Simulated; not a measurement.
Computed with an electronic-structure code on PBE0-D4/def2-TZVP structures; ΔE is electronic, products minus reactants. CCSD(T)/CBS is the MP2 limit (def2-TZVPP, def2-QZVPP) plus CCSD(T) − MP2 in def2-TZVPP, frozen cores. This one scheme is used for every species. Functionals use def2-TZVPP. B3LYP here is the variant with VWN-RPA as its local correlation; programs differ in this. HSE06 is defined as in plane-wave codes. One conformer a species, not always the lowest.

`COB(N)S` + H₂O → `COB(N)O` + H₂S  (formal hydrolysis of a B–S bond)

CCSD(T)/CBS gives -0.59 eV.

**Question.** Another level gave -0.62 eV. Which?
A. HSE06-D4/def2-TZVPP
B. r2SCAN-D4/def2-TZVPP
C. BHLYP/def2-TZVPP
D. B3LYP/def2-TZVPP

**Answer.** B. r2SCAN-D4 -0.62, HSE06-D4 -0.57, B3LYP -0.71, BHLYP -0.76 eV.

Largest T1 diagnostic among the species: 0.012.

At CCSD(T), def2-SVP lies −0.22 eV from the extrapolated value and def2-TZVPP −0.05 eV. The D4 term adds +0.06 eV with B3LYP and +0.03 eV with PBE0; it sums over pairs of atoms, weighted by their polarisabilities, and B3LYP, whose exchange is more repulsive, gets the larger term. In def2-TZVPP, CCSD(T) changes the Hartree–Fock value by +0.21 eV (the triples alone add +0.04 eV) and MP2 changes it by +0.27 eV.

CCSD(T)/CBS has its own doubt, a few kJ/mol and more with outer-core shells, so smaller differences from it don't rank the levels.

Wall-clock times of runs on species here (3 to 11 atoms): PBE0-D4/def2-TZVPP single point (4 runs), 0.2 to 2.9 s each; CCSD(T)/def2-TZVPP single point (4 runs), 0.3 s to 2.5 min each. They ran on 2 to 4 threads of Arm Neoverse V1 (where recorded). Some hosts were shared, so the times are rough. The program was a development build.
